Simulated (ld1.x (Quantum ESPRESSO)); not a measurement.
# thorium (Th): TM pseudisation with PBEsol, fully relativistic reference atom.

* Element: Th
* Generator: ld1.x (Quantum ESPRESSO) 7.5
* Type: norm-conserving Troullier–Martins (Kleinman–Bylander form)
* Functional: PBEsol
* Relativity: fully relativistic
* Frozen core: [Rn]
* Valence charge: 4
* Reference configuration: 5f0 6d2 7s2 7p0
* Partial waves: 7s (bound): rc 3.10 bohr; 7p (bound, empty): rc 4.20 bohr; 5f (bound, empty): rc 1.45 bohr; 6d (bound): rc 2.45 bohr
* Local potential: the d channel
* Core correction: a·sin(br)/r model core, default radius (core density twice the valence density)

Open shells are filled in proportion to 2j + 1 (rel_dist='average').

Poles of the logarithmic derivatives, all-electron (AE) and pseudo (PS). s: poles at 0.1, 3.1 (AE) and 0.2, 2.9 (PS) Ry. p1/2: poles at 0.7, 3.8 (AE) and 0.4, 1.0, 4.0 (PS) Ry. p3/2: poles at -1.6, 1.0, 4.3 (AE) and 0.1, 1.2, 3.9 (PS) Ry. d3/2: poles at -0.1, 2.1 (AE) and -0.1, 2.1 (PS) Ry. d5/2: poles at -0.0, 2.2 (AE) and -0.1, 2.1 (PS) Ry. f5/2: poles at -0.3, 1.5, 4.2 (AE) and -0.3, 1.6, 4.6 (PS) Ry. f7/2: poles at -0.2, 1.5, 4.2 (AE) and -0.2, 1.6, 4.7 (PS) Ry. Test radius 4.57 bohr.

- Cutoffs needed: 8 Ry and 18 Ry (the cutoffs (Ry, on a coarse ladder) from which the occupation-weighted sum of valence levels, in a spherical-Bessel basis at the reference potential, stays within 10 and 1 mRy of its value at 400 Ry) The cutoffs count occupied waves only; the empty 5f level needs 90 Ry at the loose tolerance.
- Ghost test: ghost state, extra bound levels that the all-electron valence spectrum of the same l lacks: s at -3.9 eV; a true bound ghost makes a file unfit for plane-wave use (spherical-Bessel basis up to 400 Ry, 20 bohr box)
- Configuration tests: 3 of 7 tests not solved or not reliable; not counted: 5f0 6d2 7s1 7p0 (solver errors, printed error -1.5 eV); 5f0 6d1 7s2 7p1 (solver errors, printed error -43.7 eV); 5f1 6d1 7s2 7p0 (solver errors, printed error -53.3 eV)

The calculation behind this took 3.8 s of wall time on one thread (processor not recorded).
